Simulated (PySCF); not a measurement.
Po: excitation energy

Po [Xe] 4f14 5d10 6s2 6p4 (3P) → Po [Xe] 4f14 5d10 6s1 6p5 (3P), as a difference of total energies. Computed with PySCF 2.14 in x2c-TZVPPall, with scalar relativity by spin-free X2C-1e. Correlated levels: valence: [Xe] 4f14 5d10 frozen; valence and next inner shell: [Kr] 4d10 4f14 frozen. The calculations carry no spin-orbit coupling.

```
                                method  excitation energy (eV)
                                   UHF                  11.920
                                   LDA                  11.360
                                   PBE                  11.254
                                  PBE0                  11.461
                                r2SCAN                  11.419
                               wB97M-V                  11.509
                                revPBE                  11.228
                               r2SCANh                  11.484
                                  ROHF                  12.008
                         MP2 (valence)                  11.167
                     SCS-MP2 (valence)                  11.053
    MP2 (valence and next inner shell)                  11.259
SCS-MP2 (valence and next inner shell)                  11.117
```

How much does correlation contribute at MP2 (valence and next inner shell)?

11.259 − (11.920) = -0.661 eV, measured against UHF.

Spin-orbit coupling is strong in these open shells (close to jj coupling). The scalar numbers leave it out and a first-order estimate fails, so it can dominate the gap to the real levels.

The upper state lies above the first ionisation limit, where it may autoionise and the basis confines it.
